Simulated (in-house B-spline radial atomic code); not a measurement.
A calculation on Lr³⁺ (an excited or competing configuration): its settings, and results tabulated from the run. Level of theory: Dirac-Hartree-Fock, average of the jj configuration, Fermi nucleus of rms radius 5.94651 fm; calculated with a B-spline radial code for spherical atoms.

In the input, a minus or plus after the letter marks the j = l - 1/2 or j = l + 1/2 subshell.

Command:
```bash
python run_scf.py task.json out
```
Settings (nuclear radius in fm, mass in u):
```
Z                103
configuration    1s2 2s2 2p6 3s2 3p6 3d10 4s2 4p6 4d10 4f14 5s2 5p6 5d10 5f14 6s2 6p-1 6p+4 10g+1
hamiltonian      dirac
method           hf
spin_polarised   False
nucleus          fermi
rms_radius       5.94651
atomic_mass      266.11987
speed_of_light   137.035999084
```

Output (hartree, bohr):
```
 radial grid: 92 intervals, B-splines of order 8, outer radius 173.4 bohr

 iter        energy (Eh)    residual
    1      -37697.046494    2.81e+00
    2      -37702.271133    2.13e-01
    3      -37702.737114    9.11e-02
    4      -37702.777817    3.61e-02
    5      -37702.783459    8.89e-03
    6      -37702.783985    7.18e-04
    7      -37702.783990    8.55e-05
    8      -37702.783990    7.28e-05
    9      -37702.783990    3.56e-06
   10      -37702.783990    2.75e-07

 total energy                    -37702.78399
 kinetic                           49575.2525
 electron-nucleus                -100385.4704
 electron-electron                 13107.4338

 first-order corrections (not in the total)
   Gaunt                            63.9632
   retardation                      -6.6286
   frequency dependence             -1.7356
   self-energy                      56.5658
   Uehling                         -17.0885
   Wichmann-Kroll                    1.0189
   recoil                            0.0412

 orbital      occ     eigenvalue          <r>       <r^2>       <1/r>       <r^4>       r_max    small
 1s1/2      2.000     -5667.7977    0.0114312 0.000187018     152.529 1.04697e-07    0.006498  1.67e-01
 2s1/2      2.000     -1116.2815    0.0470276  0.00269803     39.6947 1.33113e-05     0.04043  4.03e-02
 2p1/2      2.000     -1080.3143    0.0373888  0.00180531     39.7626 7.31907e-06     0.02777  4.06e-02
 2p3/2      4.000      -829.0890    0.0492022  0.00295575     25.9992  1.7264e-05     0.03821  3.25e-02
 3s1/2      2.000      -296.2014     0.123263   0.0175717     14.2065 0.000472888       0.115  1.40e-02
 3p1/2      2.000      -279.6210     0.114999   0.0155913     14.1316 0.000392476      0.1057  1.40e-02
 3p3/2      4.000      -219.5603     0.136015   0.0215621     10.4847 0.000730582       0.126  1.17e-02
 3d3/2      4.000      -194.1153     0.116664   0.0159879     10.3663 0.000451229     0.09614  1.15e-02
 3d5/2      6.000      -182.9304     0.122639   0.0175407      9.7277 0.000533245      0.1014  1.10e-02
 4s1/2      2.000       -83.1750     0.265494   0.0797416     6.07259  0.00908653       0.255  5.29e-03
 4p1/2      2.000       -75.3623     0.262209   0.0784354     5.96702  0.00899327      0.2501  5.20e-03
 4p3/2      4.000       -58.6704     0.300746    0.102826     4.75373   0.0153397      0.2876  4.34e-03
 4d3/2      4.000       -46.4681     0.293921   0.0995294     4.57485   0.0151321      0.2743  4.10e-03
 4d5/2      6.000       -43.5446      0.30495    0.106905     4.34909   0.0173837      0.2846  3.90e-03
 4f5/2      6.000       -27.4837     0.286562   0.0951338     4.10832   0.0155145      0.2365  3.53e-03
 4f7/2      8.000       -26.6670     0.291785   0.0984759      4.0239   0.0165538       0.241  3.45e-03
 5s1/2      2.000       -21.2852      0.54011    0.326234     2.73475    0.148603      0.5175  1.82e-03
 5p1/2      2.000       -17.9240     0.555849    0.347213     2.61907    0.171653      0.5271  1.71e-03
 5p3/2      4.000       -13.5557     0.634659     0.45224     2.16655    0.291463      0.5996  1.39e-03
 5d3/2      4.000        -8.5964     0.689929    0.540623     1.94665    0.439191      0.6314  1.17e-03
 5d5/2      6.000        -7.9433     0.718441    0.586262     1.85208    0.518539      0.6549  1.09e-03
 5f5/2      6.000        -2.3084     0.938359     1.04701     1.39632     2.05047      0.7526  6.56e-04
 5f7/2      8.000        -2.2140     0.968248     1.11716     1.35188     2.35622      0.7699  6.20e-04
 6s1/2      2.000        -4.4897      1.17977     1.55582     1.15086     3.47394       1.082  4.59e-04
 6p1/2      1.000        -3.4336      1.27899     1.83536     1.05222     4.91738       1.157  3.95e-04
 6p3/2      4.000        -2.6002      1.51793     2.58022    0.850015     9.72445       1.359  2.73e-04
 10g9/2     1.000        -0.0803      34.8544     1367.69   0.0404843 2.43323e+06       40.66  2.19e-06
```

Time taken, with all properties: 12 s on 1 thread of Arm Neoverse N1 (shared host).

For the Dirac Hamiltonian the kinetic term is c α·p + (β - 1)c².
